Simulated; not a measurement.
`BN=CC` + `CN([SiH3])[SiH2]F` → `BN(C)[SiH2]F` + `C/C=N\[SiH3]`  (redistribution)

Program: an electronic-structure code. Geometries: PBE0-D4/def2-TZVP. ΔE: electronic, gas phase. CBS: MP2 limit from def2 TZ/QZ plus the TZ coupled-cluster correction, frozen cores. Functionals use def2-TZVPP. One conformer a species, not always the lowest.

`BN=CC`:

Cartesian coordinates in Å:
```
B 1.896 0.679 -0.566
N 0.773 0.326 0.099
C -0.266 -0.004 0.696
C -1.472 -0.588 0.037
H 1.988 1.794 -0.995
H 2.765 -0.133 -0.707
H -0.326 0.135 1.782
H -2.343 0.048 0.220
H -1.318 -0.692 -1.036
H -1.698 -1.567 0.470
```

`CN([SiH3])[SiH2]F`:

Cartesian coordinates in Å:
```
C 0.446 -0.599 -1.319
N 0.041 0.048 -0.069
Si 1.034 -0.287 1.312
Si -1.428 0.911 -0.023
F -2.708 -0.050 0.077
H -0.086 -0.163 -2.169
H 0.239 -1.674 -1.310
H 1.517 -0.460 -1.500
H 2.431 0.151 1.041
H 1.074 -1.746 1.605
H 0.477 0.444 2.475
H -1.444 1.774 1.177
H -1.592 1.651 -1.296
```

`BN(C)[SiH2]F`:

Z-matrix (Å, degrees):
```
C
N 1 1.462
H 1 1.094 2 111.0
H 1 1.090 2 109.6 3 119.9
H 1 1.093 2 111.0 3 -120.2
Si 2 1.733 1 117.0 3 56.0
B 2 1.399 1 121.9 3 -123.6
F 6 1.599 2 109.4 1 64.4
H 6 1.482 2 109.4 1 -51.0
H 6 1.474 2 109.7 1 -176.2
H 7 1.197 2 119.1 1 -179.1
H 7 1.198 2 119.4 1 1.2
```

`C/C=N\[SiH3]`:

```xyz
11

C    -0.701   -0.422    1.364
C    -1.155   -0.155   -0.035
N    -0.467    0.179   -1.034
Si    1.225    0.468   -1.246
H    -1.220    0.251    2.054
H    -0.983   -1.439    1.654
H     0.375   -0.300    1.483
H    -2.240   -0.273   -0.180
H     2.096    0.305   -0.041
H     1.371    1.862   -1.733
H     1.700   -0.477   -2.287
```

CCSD(T)/CBS gives +3.3 kJ/mol.

**Question.** Another level gave +13.0 kJ/mol. Which?
A. HF/def2-TZVPP
B. r2SCAN-D4/def2-TZVPP
C. MP2/def2-TZVPP
D. B2PLYP/def2-TZVPP

**Answer.** B. r2SCAN-D4 13.0, MP2/def2-TZVPP 2.4, B2PLYP 6.6, HF/def2-TZVPP -6.9 kJ/mol.

Largest T1 diagnostic among the species: 0.015.

From PBE to PBE0 (25 % exact exchange), in def2-TZVPP and without D4, ΔE moves by −5.5 kJ/mol. In def2-TZVPP, CCSD(T) changes the Hartree–Fock value by +9.7 kJ/mol (the triples alone add +0.9 kJ/mol) and MP2 changes it by +9.3 kJ/mol.

CCSD(T)/CBS has its own doubt, a few kJ/mol and more with outer-core shells, so smaller differences from it don't rank the levels.

Wall times of runs on species here (10 to 13 atoms): PBE0-D4/def2-TZVPP single point (4 runs), 2 to 3.1 s each on 2 to 4 threads; r2SCAN-D4/def2-TZVPP single point (4 runs), 3.7 to 5.5 s each on 2 to 4 threads; PBE0-D4/def2-TZVP relaxation (4 runs), 18 to 97 s each on 2 to 4 threads; PBE0-D4/def2-TZVP vibrational analysis (2 runs), 1.7 to 2.7 min each on 2 threads; CCSD(T)/def2-TZVPP single point (4 runs), 57 s to 3.3 min each on 2 to 4 threads. They ran on various Arm Neoverse and Intel Xeon processors. The hosts were shared, and the program was a development build.
